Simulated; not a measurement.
Values are calculated unless marked as measured or tabulated.
Isoelectronic series with 14 electrons, each ion in its NIST ground configuration. Level of theory: scalar-relativistic Kohn-Sham, PBEsol, spin-unpolarised, spherical densities, finite nucleus; Fermi nuclear charge, rms radius of each element as measured or else 0.836 A^(1/3) + 0.57 fm (a radial shooting solver on a logarithmic mesh with Libxc functionals). Total energies (hartree) and orbital eigenvalues (hartree) (* marks an orbital that is empty in some or all of the ions):

| ion | configuration | E (hartree) | 4p* | 4s* | 3d* | 3p | 3s | 2p | 2s |
|---|---|---|---|---|---|---|---|---|---|
| Ba42+ | [Ne] 3s2 3p2 | -6519.6782 | -62.29985 | -65.00858 | -108.8601 | -116.1990 | -122.7981 | -288.5912 | -309.9049 |
| Pm47+ | [Ne] 3s2 3p2 | -7860.7413 | -77.46975 | -80.92479 | -135.1442 | -143.9153 | -152.3399 | -353.9579 | -381.5395 |
| Dy52+ | [Ne] 3s2 3p2 | -9346.3911 | -94.37028 | -98.77588 | -164.2995 | -174.7653 | -185.5256 | -426.4379 | -462.1219 |
| Lu57+ | [Ne] 3s2 3p2 | -10984.3287 | -113.0368 | -118.6541 | -196.3468 | -208.8230 | -222.5719 | -506.2033 | -552.3292 |
| Os62+ | [Ne] 3s2 3p2 | -12783.6869 | -133.5090 | -140.6698 | -231.3095 | -246.1710 | -263.7392 | -593.4447 | -652.9825 |
| Tl67+ | [Ne] 3s2 3p2 | -14755.2465 | -155.8305 | -164.9544 | -269.2132 | -286.9009 | -309.3410 | -688.3715 | -765.0776 |
| Rn72+ | [Ne] 3s2 3p2 | -16911.6838 | -180.0502 | -191.6648 | -310.0859 | -331.1143 | -359.7532 | -791.2140 | -889.8208 |
| Pa77+ | [Ne] 3s2 3p2 | -19269.5774 | -206.2213 | -220.9998 | -353.9572 | -378.9220 | -415.4594 | -902.2210 | -1028.791 |
| Cm82+ | [Ne] 3s2 3p2 | -21847.4352 | -234.4032 | -253.1910 | -400.8596 | -430.4474 | -477.0267 | -1021.667 | -1183.851 |
| Md87+ | [Ne] 3s2 3p2 | -24669.8165 | -264.6603 | -288.5368 | -450.8270 | -485.8248 | -545.1960 | -1149.847 | -1357.483 |
| Sg92+ | [Ne] 3s2 3p2 | -27766.7903 | -297.0640 | -327.4049 | -503.8955 | -545.2018 | -620.8933 | -1287.083 | -1552.833 |

Run times: 11 timed runs behind this took 0.06 to 0.07 s of wall time each (median 0.06 s), on one thread (processor not recorded).
